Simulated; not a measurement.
Q: Charge is removed step by step from the 6p down level of neutral roentgenium, starting from [Hg] 5f14 6p(up 3, down 3) 6d10 7s1. Calculated with a radial shooting solver on a logarithmic mesh with Libxc functionals: scalar-relativistic Kohn-Sham, r2SCAN, spin-polarised, spherical densities, finite nucleus; open shells are filled with parallel spins first (spin-orbit coupling, left out, can overturn this in heavy ions); meta-GGA in the generalised Kohn-Sham scheme; Fermi nuclear charge, rms radius 6.05 fm (estimated from 0.836 A^(1/3) + 0.57 fm). At the starting occupation the eigenvalue is -57.376 eV. Estimate the energy to remove one whole electron from this level, the eigenvalue at the end, and how far E(n) bends from a straight line.

A: Delta-SCF 62.932 eV; final eigenvalue -68.988 eV; the deviation from the straight line is -1.453 eV at 0.5 electron removed, the largest on the grid computed. Slater's transition state (half an electron removed) gives 62.974 eV. Integrating minus the eigenvalue over the occupation (Janak's theorem) gives 63.043 eV. In this scalar-relativistic scheme the density is built from large components alone, so the theorem holds only approximately. The mean slope of the eigenvalue, de/dn, is 11.6 eV per electron.

Run times: 11 timed runs behind this took 0.3 to 0.34 s of wall time each (median 0.31 s), on one thread (processor not recorded).
